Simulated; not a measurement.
C3H4O, SMILES `C[C]C=O` (charge 0, multiplicity 3).

Cartesian coordinates (Å):
```xyz
8

C     -1.1237    -0.2357     0.2466
C      0.1055     0.5306     0.4050
C      1.4327     0.3918    -0.0434
O      2.3677     1.1541     0.1923
H     -0.9600    -1.1248    -0.3771
H     -1.5109    -0.5676     1.2156
H     -1.9090     0.3671    -0.2212
H      1.5976    -0.5154    -0.6696
```
Charge 0, spin multiplicity 3.

Question: Give the CASSCF energy and the corrected energy for frozen-core SC-NEVPT2@CASSCF(2e,2o)/cc-pVTZ // B3LYP-D3(BJ)/def2-TZVP.

Answer: 
```json
{
 "CASSCF energy": "-190.7543 Ha",
 "corrected_energy": "-191.4268 Ha"
}
```
